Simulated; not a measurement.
Isolated molecules relaxed with PBE0-D4/def2-TZVP; ΔE leaves out vibrations. CBS: MP2 limit from def2 TZ/QZ plus the TZ coupled-cluster correction, frozen cores. Functionals use def2-TZVPP. B3LYP here is the variant with VWN-RPA as its local correlation; programs differ in this. For Ga, Ge outer-core shells are correlated without core-valence functions, which leaves a few kJ/mol of doubt a bond. Scalar relativity is left out up to krypton. One conformer a species, not always the lowest.

`[F][Ga]([F])[O][SiH3]` + `C[C@@H]1[O][Ge@@H]1[OH]` → `[OH][Ga]([F])[O][SiH3]` + `C[C@H]1[O][Ge@@H]1[F]`  (redistribution)

`[F][Ga]([F])[O][SiH3]`:

Cartesian coordinates in Å:
```
F 1.287 2.212 0.765
Ga 0.222 1.670 -0.491
F -0.233 2.820 -1.697
O -0.378 0.034 -0.550
Si -0.249 -1.365 0.306
H -0.673 -1.154 1.714
H 1.156 -1.852 0.292
H -1.132 -2.366 -0.339
```

`C[C@@H]1[O][Ge@@H]1[OH]`:

Z-matrix (Å, degrees):
```
C
C 1 1.498
H 1 1.095 2 109.6
H 1 1.092 2 112.2 3 119.4
H 1 1.093 2 110.7 3 -119.4
O 2 1.450 1 115.3 3 -65.8
Ge 2 1.899 1 123.6 3 -140.3
H 2 1.093 1 113.3 3 66.0
O 7 1.766 2 122.4 1 12.0
H 7 1.521 2 130.4 1 -165.9
H 9 0.961 7 112.1 2 16.5
```

`[OH][Ga]([F])[O][SiH3]`:

Cartesian coordinates in Å:
```
O 1.279 1.849 1.847
Ga 0.192 1.118 0.672
F -1.162 2.039 0.061
O 0.428 -0.517 0.094
Si -0.284 -1.563 -0.949
H 1.029 2.749 2.073
H -1.694 -1.826 -0.553
H 0.483 -2.832 -0.913
H -0.271 -1.017 -2.333
```

`C[C@H]1[O][Ge@@H]1[F]`:

```xyz
10

C    -1.102    0.946    0.192
C    -0.420   -0.350   -0.110
O     0.370   -0.379   -1.316
Ge    1.434   -0.696    0.113
F     1.992   -2.334    0.127
H    -1.882    1.123   -0.556
H    -0.410    1.789    0.156
H    -1.572    0.916    1.177
H    -1.060   -1.229   -0.002
H     2.650    0.213    0.220
```

```json
{"level": "PBE-D4", "ΔE (kJ/mol)": "-10.0", "difference from CCSD(T)/CBS": "-2.8"}
{"level": "r2SCAN-D4", "ΔE (kJ/mol)": "-8.8", "difference from CCSD(T)/CBS": "-1.6"}
{"level": "B3LYP-D4", "ΔE (kJ/mol)": "-9.1", "difference from CCSD(T)/CBS": "-1.9"}
{"level": "ωB97X-V", "ΔE (kJ/mol)": "-5.6", "difference from CCSD(T)/CBS": "1.6"}
{"level": "B3LYP", "ΔE (kJ/mol)": "-10.1", "difference from CCSD(T)/CBS": "-2.9"}
{"level": "HF/def2-TZVPP", "ΔE (kJ/mol)": "-2.1", "difference from CCSD(T)/CBS": "5.1"}
{"level": "CCSD/def2-TZVPP", "ΔE (kJ/mol)": "-4.0", "difference from CCSD(T)/CBS": "3.2"}
{"level": "CCSD(T)/def2-TZVPP", "ΔE (kJ/mol)": "-4.3", "difference from CCSD(T)/CBS": "2.9"}
{"level": "HF/def2-QZVPP", "ΔE (kJ/mol)": "-2.0", "difference from CCSD(T)/CBS": "5.2"}
{"level": "HF/CBS(def2)", "ΔE (kJ/mol)": "-2.0", "difference from CCSD(T)/CBS": "5.2"}
{"level": "CCSD(T)/CBS", "ΔE (kJ/mol)": "-7.2", "difference from CCSD(T)/CBS": "0"}
```

Largest T1 diagnostic among the species: 0.014.

CCSD(T)/CBS has its own doubt, a few kJ/mol and more with outer-core shells, so smaller differences from it don't rank the levels.

Wall times of runs on species here (8 to 11 atoms): PBE-D4/def2-TZVPP single point (4 runs), 1.9 to 2.5 s each; B3LYP-D4/def2-TZVPP single point (4 runs), 3.9 to 4.8 s each; r2SCAN-D4/def2-TZVPP single point (4 runs), 3.4 to 4.7 s each; MP2/def2-QZVPP single point (4 runs), 16 to 26 s each; PBE0-D4/def2-TZVP relaxation (4 runs), 26 to 81 s each; CCSD(T)/def2-TZVPP single point (4 runs), 1.9 to 4.5 min each. They ran on 4 threads of various Arm Neoverse and Intel Xeon processors. The hosts were shared, so the times are rough. The program was a development build.
